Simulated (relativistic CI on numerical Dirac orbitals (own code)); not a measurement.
**Fr²⁸⁺: sensitivity of the levels to the model**

Base calculation: Dirac-Coulomb-Breit CI, separate exchange-only KLI orbitals for each configuration, QED by a radiative potential, unscaled Slater integrals.

Configurations in the expansion (outside the closed core [Ar] 3d10): 4s²4p⁶4d¹⁰4f¹³, 4s²4p⁶4d¹⁰4f¹²5s, 4s²4p⁶4d¹⁰4f¹¹5s², 4s²4p⁶4d⁹4f¹⁴, 4s²4p⁶4d¹⁰4f¹²5p, 4s²4p⁶4d¹⁰4f¹¹5s5p, 4s²4p⁶4d¹⁰4f¹¹5p², 4s²4p⁶4d¹⁰4f¹²5d, 4s²4p⁶4d¹⁰4f¹¹5s5d, 4s²4p⁵4d¹⁰4f¹⁴, 4s²4p⁶4d⁹4f¹²5s², 4s²4p⁶4d¹⁰4f¹²6s, 4s²4p⁶4d⁹4f¹³5p, 4s4p⁶4d¹⁰4f¹⁴, 4s²4p⁶4d¹⁰4f¹²5g, 4s²4p⁶4d⁸4f¹⁴5s. Levels of other configurations are missing.

The lowest level and the first level of each name with at least 55 % of one term (blank where a level has no safe partner in the second run):

| Level | Base (cm⁻¹) | Shift (cm⁻¹) |
| --- | --- | --- |
| 4s²4p⁶4d¹⁰4f¹³ ²F°7/2 | 0 | 0 |
| 4s²4p⁶4d¹⁰4f¹³ ²F°5/2 | 63407 | +3 |
| 4s²4p⁶4d¹⁰4f¹²5s ⁴H13/2 | 873171 | +2491 |
| 4s²4p⁶4d¹⁰4f¹²5s ²H11/2 | 884607 | +2571 |
| 4s²4p⁶4d¹⁰4f¹²5s ⁴F9/2 | 887345 | +3588 |
| 4s²4p⁶4d¹⁰4f¹²5s ⁴H9/2 | 937685 | +2782 |
| 4s²4p⁶4d¹⁰4f¹²5s ⁴H11/2 | 939143 | +2237 |
| 4s²4p⁶4d¹⁰4f¹²5s ⁴F7/2 | 948385 | +3577 |
| 4s²4p⁶4d¹⁰4f¹²5s ⁴F5/2 | 956903 | +3825 |
| 4s²4p⁶4d¹⁰4f¹²5s ²F7/2 | 958531 | +3215 |
| 4s²4p⁶4d¹⁰4f¹²5s ⁴P1/2 | 986236 | +7948 |
| 4s²4p⁶4d¹⁰4f¹²5s ⁴P5/2 | 989713 | +5080 |
| 4s²4p⁶4d¹⁰4f¹²5s ²I13/2 | 1004771 | +2742 |
| 4s²4p⁶4d¹⁰4f¹²5s ²I11/2 | 1005126 | +3158 |
| 4s²4p⁶4d¹⁰4f¹²5s ⁴H7/2 | 1006214 | +3177 |
| 4s²4p⁶4d¹⁰4f¹²5s ⁴P3/2 | 1013181 | +6270 |
| 4s²4p⁶4d¹⁰4f¹²5s ²P1/2 | 1023221 | +5938 |
| 4s²4p⁶4d¹⁰4f¹²5s ²S1/2 | 1137153 | +11074 |
| 4s²4p⁶4d¹⁰4f¹²5p ⁴G°11/2 | 1355174 |  |
| 4s²4p⁶4d¹⁰4f¹²5p ²K°13/2 | 1484018 |  |
| 4s²4p⁶4d¹⁰4f¹²5p ²H°11/2 | 1488621 |  |
| 4s²4p⁶4d¹⁰4f¹²5p ²P°1/2 | 1627000 |  |

At this charge energies of transitions that change n are usually good to better than 1 %, and those within a shell (Δn = 0) to a few per cent.

One thing was changed in a second run, which moved the levels as shown. Which?
A. only the first 3 configurations
B. one mean potential for all configurations
C. Breit term removed
D. QED terms removed

A. Only the first 3 configurations. With fewer configurations the levels that remain lose their mixing partners.

LS names give the leading component of a level, which can be under half, so a name can repeat, a term be missing and a line seem to break the LS rules.

Run times: of two timed runs behind this, the shorter needed 0.14 s of wall time and the longer 1.7 s, on one thread (processor not recorded).
